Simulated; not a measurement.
Total energies of AlMe2(OH) (C₂H₇AlO) from the program at PBE0-D4/def2-TZVP, gas phase (1 Eh = 27.2114 eV = 2625.5 kJ/mol). The reference geometry is relaxed at PBE-D4/def2-SVP.

```xyz
11

Al    0.076   -0.105    0.348
C    -0.079    1.818   -0.018
H    -0.460    2.036   -1.037
H     0.911    2.316    0.079
H    -0.751    2.317    0.713
C    -0.149   -1.509   -1.007
H    -1.060   -2.112   -0.798
H     0.704   -2.220   -0.998
H    -0.247   -1.106   -2.036
O     0.427   -0.583    1.929
H     0.629   -0.852    2.824
```

```csv
state,geometry,energy (Eh)
charge 0 singlet,reference,-397.92350
charge 1 doublet,reference,-397.57887
charge 1 doublet,relaxed at PBE-D4/def2-SVP,-397.59353
free Al atom (doublet),–,-242.24894
free C atom (triplet),–,-37.80537
free H atom (doublet),–,-0.50104
free O atom (triplet),–,-75.01860
```

Question: Work out the vertical ionisation energy to the doublet.

Answer: E(charge 1 doublet) − E(charge 0 singlet) = -397.57887 − (-397.92350) = 0.34463 Eh = 9.38 eV. For comparison, −ε of the highest occupied level is 7.36 eV at this level, 2.02 eV less.

Question: How much does the charge 1 doublet relax, and what is the adiabatic ionisation energy?

Answer: Relaxation: -397.57887 − (-397.59353) = 0.01466 Eh = 0.40 eV. Adiabatic ionisation energy: 0.32997 Eh = 8.98 eV, without zero-point energy. 

Question: What is the binding energy per atom against free atoms?

Answer: Atoms: 1 × (-242.24894) + 2 × (-37.80537) + 7 × (-0.50104) + 1 × (-75.01860) = -396.38556 Eh. Binding: -396.38556 − (-397.92350) = 1.53794 Eh = 41.85 eV, or 3.80 eV for each of 11 atoms (no zero-point energy, no counterpoise term).

Timing: 3 timed runs behind this (PBE0-D4/def2-TZVP single point; inputs of 11 atoms) took 2.7 to 4 s of wall time each, on 4 threads of Arm Neoverse V1. Launch command: `dft run in.yaml --threads 4 --pin off --events-out ev --progress --plain --max-ram 3916MiB`. The hosts were shared, and the program was a development build.
